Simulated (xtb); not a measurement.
xtb input (GFN1-xTB):

```bash
xtb mol.xyz --gfn 1 --sp --chrg 0 --uhf 6
```
mol.xyz:
```
2

Mn    -0.00000000    -0.00000000    -0.06738732
H      0.00000000     0.00000000     1.68468303
```

End of the output:

```
         :::::::::::::::::::::::::::::::::::::::::::::::::::::
         ::                     SUMMARY                     ::
         :::::::::::::::::::::::::::::::::::::::::::::::::::::
         :: total energy              -2.620165899801 Eh    ::
         :: gradient norm              0.034442636251 Eh/a0 ::
         :: HOMO-LUMO gap              1.596344312104 eV    ::
         ::.................................................::
         :: SCC energy                -2.620923202927 Eh    ::
         :: -> electrostatic           0.011245532127 Eh    ::
         :: repulsion energy           0.000962251021 Eh    ::
         :: dispersion energy         -0.000204947895 Eh    ::
         :: halogen bond corr.         0.000000000000 Eh    ::
         :: add. restraining           0.000000000000 Eh    ::
         :: total charge              -0.000000000150 e     ::
         :::::::::::::::::::::::::::::::::::::::::::::::::::::

           -------------------------------------------------
          |                Property Printout                |
           -------------------------------------------------

    * Orbital Energies and Occupations

         #    Occupation            Energy/Eh            Energy/eV
      -------------------------------------------------------------
         1        2.0000           -0.4382276             -11.9248
         2        1.0000           -0.4082208             -11.1083
         3        1.0000           -0.4082208             -11.1083
         4        1.0000           -0.4082208             -11.1083
         5        1.0000           -0.4082208             -11.1083
         6        1.0000           -0.3965486             -10.7906
         7        1.0000           -0.2759950              -7.5102 (HOMO)
         8                         -0.2173304              -5.9139 (LUMO)
         9                         -0.2173304              -5.9139
        10                         -0.0316695              -0.8618
        11                          0.2607201               7.0946
      -------------------------------------------------------------
                  HL-Gap            0.0586646 Eh            1.5963 eV
             Fermi-level           -0.3354313 Eh           -9.1276 eV

  Mulliken/CM5 charges         n(s)   n(p)   n(d)
     1Mn    0.18831  0.18437   0.971  0.607  5.234
     2H    -0.18831 -0.18437   1.188  0.000  0.000

Wiberg/Mayer (AO) data.
Note: The following floating-point exceptions are signalling: IEEE_DENORMAL
normal termination of xtb
largest (>0.10) Wiberg bond orders for each atom

 ---------------------------------------------------------------------------
     #   Z sym  total        # sym  WBO       # sym  WBO       # sym  WBO
 ---------------------------------------------------------------------------
     1  25 Mn   0.962 --     2 H    0.962
     2   1 H    0.962 --     1 Mn   0.962
 ---------------------------------------------------------------------------

Topologies differ in total number of bonds
Writing topology from bond orders to xtbtopo.mol

 dipole moment from electron density (au)
     X       Y       Z
  -0.0000   0.0000  -0.6589  total (Debye):    1.675

           -------------------------------------------------
          | TOTAL ENERGY               -2.620165899801 Eh   |
          | GRADIENT NORM               0.034442636251 Eh/α |
          | HOMO-LUMO GAP               1.596344312104 eV   |
           -------------------------------------------------

------------------------------------------------------------------------
------------------------------------------------------------------------
 total:
 SCF:
```
